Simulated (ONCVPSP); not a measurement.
## Building the ONCV potential for lawrencium (Lr) (PBE, scalar-relativistic).

* Element: lawrencium
* Generator: ONCVPSP 4.0.1
* Type: optimised norm-conserving Vanderbilt (ONCV)
* Functional: PBE
* Relativity: scalar-relativistic
* Frozen core: [Xe] 4f14 5d10
* Valence charge: 25
* Reference configuration: 5f14 6s2 6p6 7s2 7p1
* Partial waves: 6s+7s: rc 2.20 bohr, ncon 4, nbas 8, qcut 6.1 1/bohr, 2 projectors; 6p+7p: rc 2.05 bohr, ncon 3, nbas 8, qcut 6 1/bohr, 2 projectors; d scattering state at 0.02 Ha: rc 2.30 bohr, ncon 4, nbas 9, qcut 3.8 1/bohr, 1 projector; 5f: rc 1.30 bohr, ncon 4, nbas 9, qcut 15.1 1/bohr, 2 projectors, debl 1.1 Ha
* Local potential: polynomial inside 0.85 bohr (lpopt 3, dvloc0 0 Ha)
* Core correction: polynomial model core, fcfact 0.55

In the d channel the program set the typed energies aside and used 0.050 Ha.

Results:

```json
{"Cutoffs needed": "80 Ha and 91 Ha (the cutoffs (Ha) at which the residual kinetic energy of the hardest occupied pseudo-wave falls to 1 and 0.1 mHa per electron)", "Ghost test": "ghosts flagged at negative energy: s at -282.3 eV, p at -104.7 eV, d at -38.6 eV; no localised positive-energy state flagged; a true bound ghost makes a file unfit for plane-wave use", "Configuration tests": "1 of 4 tests not solved or not reliable", "rms error of d²Exc/dni dnj": "3.32 mHa without and 1.44 mHa with the model core"}
```

Generation and tests took about 8.9 s on one core of a shared server CPU.
